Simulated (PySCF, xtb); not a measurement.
Al(F)2(OH)(AsH3) (AlAsF₂H₄O), SMILES [AsH3].[OH][Al]([F])[F] (of its parts, which are bonded in the computed structure), neutral, multiplicity 1. Other conformers were not sampled.

Harmonic wavenumbers (cm⁻¹) from GFN2-xTB (xtb 6.7.1) at its own minimum, in rising order: 60, 93, 111, 166, 180, 193, 221, 241, 310, 352, 479, 626, 826, 881, 936, 1000, 1008, 1957, 2017, 2027, 3779.

Q: What does PBE-D3(BJ)/def2-SVP in PySCF give at its own minimum? (Estimate from the structure and the level; the computed values follow.)

A: 43, 55, 96, 152, 204, 214, 252, 312, 317, 328, 589, 661, 885, 895, 906, 977, 978, 2205, 2228, 2237, 3817. Paired by order, the mean absolute difference is 60 cm⁻¹ and the zero-point energies are 25.0 and 26.2 kcal/mol.
